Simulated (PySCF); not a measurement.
`[BH3-][P@@H+](C)CP`, C2H11BP2

Molfile (atoms numbered from 1):
```
C2H11BP2
     RDKit          3D

 16 15  0  0  0  0  0  0  0  0999 V2000
   -0.7126    1.7206    0.4770 B   0  0  0  0  0  0  0  0  0  0  0  0
   -0.2866   -0.1394    0.3701 P   0  0  1  0  0  0  0  0  0  0  0  0
   -1.6526   -1.2067   -0.2190 C   0  0  0  0  0  0  0  0  0  0  0  0
    1.0939   -0.6457   -0.7428 C   0  0  0  0  0  0  0  0  0  0  0  0
    2.7465    0.0799   -0.2654 P   0  0  0  0  0  0  0  0  0  0  0  0
    0.2361    2.2817    0.9267 H   0  0  0  0  0  0  0  0  0  0  0  0
   -0.9404    2.0031   -0.6626 H   0  0  0  0  0  0  0  0  0  0  0  0
   -1.6739    1.7749    1.1781 H   0  0  0  0  0  0  0  0  0  0  0  0
    0.0869   -0.8525    1.5140 H   0  0  0  0  0  0  0  0  0  0  0  0
   -2.4908   -1.1090    0.4692 H   0  0  0  0  0  0  0  0  0  0  0  0
   -1.3541   -2.2514   -0.2895 H   0  0  0  0  0  0  0  0  0  0  0  0
   -1.9696   -0.8471   -1.1979 H   0  0  0  0  0  0  0  0  0  0  0  0
    0.8579   -0.2970   -1.7544 H   0  0  0  0  0  0  0  0  0  0  0  0
    1.1840   -1.7364   -0.7766 H   0  0  0  0  0  0  0  0  0  0  0  0
    2.5932   -0.1495    1.1069 H   0  0  0  0  0  0  0  0  0  0  0  0
    2.2744    1.3833   -0.1453 H   0  0  0  0  0  0  0  0  0  0  0  0
  1  2  1  0
  2  3  1  0
  2  4  1  0
  4  5  1  0
  1  6  1  0
  1  7  1  0
  1  8  1  0
  2  9  1  1
  3 10  1  0
  3 11  1  0
  3 12  1  0
  4 13  1  0
  4 14  1  0
  5 15  1  0
  5 16  1  0
M  CHG  2   1  -1   2   1
M  END
```

Computed with GIAO CAM-B3LYP/pcSseg-1 magnetisability, rotational g tensor and spin-rotation constants, non-relativistic, gas phase (PySCF). Geometry: GFN2-xTB.

(1) How diamagnetic is it, and how anisotropic?

(2) Split it along the inertial axes a, b, c into diamagnetic and paramagnetic parts about the centre of mass, with the quadrupole moment.

(3) And the rotational g tensor?

## Answers

(1) Isotropic -1393 × 10⁻³⁰ J/T², or -83.9 × 10⁻⁶ cm³/mol; principal values -1453, -1372, -1354 × 10⁻³⁰ J/T², anisotropy 91 × 10⁻³⁰ J/T² (root of half the summed squared differences of the principal values). The susceptibility is in cgs units.

(2) 
| axis | χ (10⁻⁶ cm³/mol) | diamagnetic (10⁻⁶ cm³/mol) | paramagnetic (10⁻⁶ cm³/mol) | summed x² of all electrons (Å²) | quadrupole Θ (D Å) |
| --- | --- | --- | --- | --- | --- |
| a | -85.4 | -385.1 | 299.7 | 170.0 | -1.12 |
| b | -83.2 | -822.0 | 738.8 | 67.1 | -5.65 |
| c | -83.1 | -1005.9 | 922.8 | 23.7 | +6.77 |

Anisotropies 2χaa − χbb − χcc = -4.5 and 2χbb − χaa − χcc = +2.0 × 10⁻⁶ cm³/mol. Θ is traceless in Buckingham's convention.

(3) 
```csv
axis,rotational constant (GHz),g,nuclear part,electronic part
a,4.8707,-0.0220,0.6639,-0.6859
b,1.6496,-0.0071,0.5655,-0.5726
c,1.3387,-0.0104,0.5699,-0.5803
```
Asymmetric top; isotopes 11B, 12C, 1H, 31P; no vibrational averaging.

The PySCF run behind this (16 atoms in its input) took 31 s of wall time on one thread of Arm Neoverse V1, with a peak memory of 0.81 GiB. The host was shared, so the time is rough.
